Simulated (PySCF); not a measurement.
Intended: C4H9 (SMILES [CH2-]CCC), charge -1, singlet, at a GFN2-xTB geometry, HF/6-31G, IEF-PCM(water) run with PySCF.

The PySCF input:
```python
from pyscf import gto, scf, solvent

mol = gto.M(
    atom='''
C     0.82950969    1.91579604   -0.01573161
C     0.74241032    0.40118335   -0.00743166
C    -0.67838814   -0.24985231    0.00619992
C    -0.65989620   -1.77811566    0.01380079
H    -1.67038254   -2.20060116    0.02329053
H     0.23184841    2.28121879    0.87586962
H     0.21891296    2.27221900   -0.90219641
H    -0.13048174   -2.14530323    0.89393110
H    -0.14331564   -2.15423237   -0.87017686
H     1.26261169   -0.00150293   -0.89454849
H     1.27549284    0.00745908    0.87605360
H    -1.22967161    0.09886933   -0.87431902
H    -1.21682837    0.10780496    0.89107124
''',
    basis='6-31g',
    charge=-1,
    verbose=4,
)

mf = scf.RHF(mol)
mf = mf.PCM()
mf.with_solvent.method = 'IEFPCM-SMD'
mf.with_solvent.eps = 78.3553
mf.kernel()
```

Output, abridged:

```
[INPUT] 12 H     -1.229671610000   0.098869330000  -0.874319020000 AA   -2.323742566053   0.186835955819  -1.652223493298 Bohr   0.0
[INPUT] 13 H     -1.216828370000   0.107804960000   0.891071240000 AA   -2.299472359901   0.203721849270   1.683880601077 Bohr   0.0

nuclear repulsion = 122.035743220998
number of shells = 38
number of NR pGTOs = 124
number of NR cGTOs = 54
basis = 6-31g
ecp = {}

******** <class 'pyscf.solvent._attach_solvent.PCMRHF'> ********
method = PCMRHF
initial guess = minao
damping factor = 0
level_shift factor = 0
DIIS = <class 'pyscf.scf.diis.CDIIS'>
diis_start_cycle = 1
diis_space = 8
diis_damp = 0
SCF conv_tol = 1e-09
SCF conv_tol_grad = None
SCF max_cycles = 50
direct_scf = True
direct_scf_tol = 1e-13
******** <class 'pyscf.solvent.pcm.PCM'> (In testing) ********

WARN: PCM is an experimental feature. It is still in testing.
Features and APIs may be changed in the future.

lebedev_order = 29 (302 grids per sphere)
eps = 78.3553
frozen = False
Set gradient conv threshold to 3.16228e-05
Initial guess from minao.
Traceback (most recent call last):
  File "input.py", line 28, in <module>
  File "<string>", line 2, in kernel
  File "site-packages/pyscf/scf/hf.py", line 2099, in scf
  File "site-packages/pyscf/scf/hf.py", line 132, in kernel
  File "site-packages/pyscf/solvent/_attach_solvent.py", line 88, in get_veff
  File "site-packages/pyscf/solvent/ddcosmo.py", line 764, in kernel
  File "site-packages/pyscf/solvent/pcm.py", line 470, in _get_vind
  File "site-packages/pyscf/solvent/pcm.py", line 445, in build
RuntimeError: Unknown implicit solvent model: IEFPCM-SMD
```

Problem. Why isn't this the intended calculation, and what should change?

Solution. The model's name is misspelt. The program stops before any SCF cycle: `RuntimeError: Unknown implicit solvent model: IEFPCM-SMD`. Mend: 'IEF-PCM'.
```diff
 mf = mf.PCM()
-mf.with_solvent.method = 'IEFPCM-SMD'
+mf.with_solvent.method = 'IEF-PCM'
 mf.with_solvent.eps = 78.3553
```
The mended run converges to -156.62080 Eh.
